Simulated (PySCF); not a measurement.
**Correlation energy of Al (aluminium, neutral)**

[Ne] 3s1 3p2, high-spin 4P determinant (an excited configuration). Computed with PySCF 2.14 in aug-cc-pV(T+d)Z with one added diffuse shell each of s, p, d, f type (7s6p5d3f, 71 functions), with the non-relativistic Hamiltonian (point nucleus). Frozen: [Ne]; 3 electrons correlated.

```json
{"level": "CCSD", "correlation energy (mhartree)": "-14.46"}
{"level": "(T)", "correlation energy (mhartree)": "-0.15"}
{"level": "CCSD(T)", "correlation energy (mhartree)": "-14.61"}
```

Diagnostics: T1 = 0.0042, D1 = 0.0091, largest double amplitude 0.050.

Is a single reference adequate?

Yes: T1 lies below 0.03 and no double amplitude reaches 0.07.
